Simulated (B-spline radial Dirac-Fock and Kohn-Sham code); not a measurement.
## What relativity does to the binding energies of Pa⁸⁷⁺

System: the Pa⁸⁷⁺ ion, configuration [He] 2s2.

Both columns are ΔSCF binding energies of the configuration average from a radial B-spline solver: non-relativistic Hartree-Fock with a point nucleus, and Dirac-Fock with a finite nucleus and the Coulomb interaction alone, averaged over the two j levels with weights 2j+1.

```
shell  Hartree-Fock (eV)  Dirac-Fock (eV)  shift (eV)  shift (%)
   1s           110152.0         125638.9   +15486.98     +14.06
   2s            26822.0          31602.3    +4780.25     +17.82
```

Relativity binds 1s, 2s more strongly, among those listed most of all 2s in relative terms.

Values without a named source are computed, but for edge energies of neutral atoms, which are taken from tables.
